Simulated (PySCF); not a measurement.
## Finite-field polarisability of Cs- (caesium, charge -1)

[Xe] 6s2, closed-shell 1S. All numbers are calculated (PySCF 2.14, a scalar-relativistic core potential, in def2-QZVPPD with the def2 core potential (46 electrons) (6s5p4d3f, 62 functions)). Frozen: nothing. Energy changes in a uniform field (μhartree):

```csv
axis,F (au),HF,MP2,CCSD,CCSD(T)
x,0.00033,-98.337,-72.104,-86.920,-86.166
x,0.00066,-393.348,-288.646,-347.903,-345.020
```

**Question.** Derive α along x at CCSD(T) from the two fields.

**Answer.** With ΔE = −αF²/2 − γF⁴/24, α = −(16 ΔE(F) − ΔE(2F))/(6F²) = 1582 bohr³.

**Question.** And the mean polarisability at each level?

**Answer.** HF 1806, MP2 1324, CCSD 1596, CCSD(T) 1582 bohr³.

The polarisability of an anion needs two sets of diffuse s and p functions; this basis lacks them, so these values show the method and not the converged property.
